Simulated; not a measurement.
# Ligand exchange: Cd(CH3)(OH) + C4H10S → Cd(CH3)(SH) + C4H10O

Gas-phase species: Cd(CH3)(OH), singlet; C4H10S (isobutyl mercaptan) `CC(C)CS`, singlet; Cd(CH3)(SH), singlet; C4H10O `CC(C)CO`, singlet. The partners trade OH for SH: Cd–OH and C–SH bonds give way to Cd–SH and C–OH.

Shapes, held fixed at every level: PBE0-D4/def2-TZVP. Flexible molecules stand in one conformer, not always the lowest. Programs: an electronic-structure code. Electronic energies: no zero-point or thermal term.

```
              level                    kind  ΔE (kJ/mol)  less CCSD(T)/def2-TZVPP
      HF/def2-TZVPP            Hartree–Fock        -74.1                    -26.2
  PBE-D4/def2-TZVPP                     GGA        -45.9                     +2.0
B3LYP-D4/def2-TZVPP           global hybrid        -48.6                     -0.7
 PBE0-D4/def2-TZVPP           global hybrid        -55.0                     -7.1
 wB97M-V/def2-TZVPP  range-separated hybrid        -52.4                     -4.5
 wB97X-V/def2-TZVPP  range-separated hybrid        -50.7                     -2.8
     MP2/def2-TZVPP     perturbation theory        -41.4                     +6.5
 CCSD(T)/def2-TZVPP   coupled cluster or CI        -47.9                      0.0
```

The highest level, CCSD(T)/def2-TZVPP, gives ΔE = -47.9 kJ/mol; the levels span -74.1 to -41.4. The column of differences is taken from that level and isn't an error. No measured value is set beside it here. For atoms past krypton def2 sets carry core potentials with scalar relativity. Outer-core shells of Cd are correlated, in sets that cover them unevenly.

Time and hardware: 24 timed runs behind this (inputs of 7 to 15 atoms) needed 1.2 s to 16 min of wall time each (median 6 s), on 2 to 4 threads of various Arm Neoverse and Intel Xeon processors (where recorded). For example: PBE-D4/def2-TZVPP single point (4 runs), 1.2 to 3.4 s each; CCSD(T)/def2-TZVPP single point (4 runs), 56 s to 16 min each. Each time covers all that its run computed. Some hosts were shared, and the program was a development build.
